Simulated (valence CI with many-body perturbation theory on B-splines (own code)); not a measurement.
Hyperfine factors and g values of Lr⁴⁰⁺

Computed by configuration interaction combined with many-body perturbation theory (CI+MBPT): three valence electrons over a frozen Dirac-Fock core [Kr] 4d10 4f14, radial functions for each j: 11 s, 11 p, 10 d, 8 f, 5 g, 2 h, with the one-electron correlation potential Σ1, the two-electron term Σ2, the three-electron term Σ3, Breit, model QED; selected CI, second order for the rest, scaled by the run's own slope (own B-spline code, finite nucleus).

The last digits are not significant, and no measured levels were compared; by estimate large intervals hold to a few tenths of a per cent, small ones and those within an open d or f shell to about a per cent. The list stops below the first excitations out of the core.

A/g_I is the dipole constant over the nuclear g factor μ/I (μ in nuclear magnetons, uniformly magnetised nucleus), B/Q the quadrupole constant per barn. Both hold the static response of the core; the bare values leave it out. Large factors of s and p1/2 electrons are usually good to 5 to 10 %; those of open d and f shells near neutrality can be off by tens of per cent, and small factors of p3/2, d and f electrons come from cancelling terms and can be off by a factor of two or in sign, in half-filled shells by more. B is blank for J = 1/2, where it vanishes, and for nearly pure S terms. Energies count from the lowest level.

Levels are named by their leading jj configuration (3d3/2^4 stands for four electrons in 3d with j = 3/2), which in mixed levels can hold well under half, so a name can repeat and another be missing. Letters in brackets count levels of one name in rising energy.

```json
{"Level": "(5s^2 5p1/2) J=1/2", "E (cm⁻¹)": "0", "g": "0.660", "A/g_I (MHz)": "1170000", "A/g_I bare": "1130000", "B/Q (MHz/b)": "", "B/Q bare": ""}
{"Level": "(5s 5p1/2^2) J=1/2", "E (cm⁻¹)": "740220", "g": "2.090", "A/g_I (MHz)": "3120000", "A/g_I bare": "3000000", "B/Q (MHz/b)": "", "B/Q bare": ""}
{"Level": "(5s^2 5p3/2) J=3/2", "E (cm⁻¹)": "1247200", "g": "1.330", "A/g_I (MHz)": "55200", "A/g_I bare": "51000", "B/Q (MHz/b)": "132000", "B/Q bare": "126000"}
{"Level": "(5s 5p1/2 5p3/2) J=3/2 [a]", "E (cm⁻¹)": "1902100", "g": "1.636", "A/g_I (MHz)": "622000", "A/g_I bare": "597000", "B/Q (MHz/b)": "109000", "B/Q bare": "104000"}
{"Level": "(5s 5p1/2 5p3/2) J=5/2", "E (cm⁻¹)": "1955900", "g": "1.343", "A/g_I (MHz)": "890000", "A/g_I bare": "856000", "B/Q (MHz/b)": "106000", "B/Q bare": "101000"}
{"Level": "(5s 5p1/2 5p3/2) J=3/2 [b]", "E (cm⁻¹)": "2022700", "g": "1.014", "A/g_I (MHz)": "54100", "A/g_I bare": "50200", "B/Q (MHz/b)": "73000", "B/Q bare": "69900"}
{"Level": "(5s 5p1/2 5p3/2) J=1/2", "E (cm⁻¹)": "2028400", "g": "1.284", "A/g_I (MHz)": "-1310000", "A/g_I bare": "-1270000", "B/Q (MHz/b)": "", "B/Q bare": ""}
```

Cost: the calculation behind this took 95 s of wall time on one thread of Arm Neoverse V1. The host was shared with other jobs, which can slow a run.
